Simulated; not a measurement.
Species: Sm4+. Configuration: [Kr] 4d10 4f4 5s2 5p5.75 5d0.25 (fractional occupations, a model configuration). All-electron calculation, Dirac Kohn-Sham, PBEsol, spin-unpolarised, spherical densities, point nucleus; open shells fill j = l - 1/2 first. Program: a radial shooting solver on a logarithmic mesh with Libxc functionals.

X-ray form factor f0, the Fourier transform of the density (f0(0) = 58):

sin(theta)/lambda (1/angstrom)  f0 (electrons)
0.05                                    57.396
0.1                                     55.688
0.15                                    53.144
0.2                                     50.110
0.25                                    46.914
0.3                                     43.799
0.4                                     38.290
0.5                                     33.834
0.6                                     30.166
0.8                                     24.381
1                                       20.293
1.25                                    17.018
1.5                                     14.785
2                                       11.080

The calculation behind this took 0.21 s of wall time on one thread (processor not recorded).
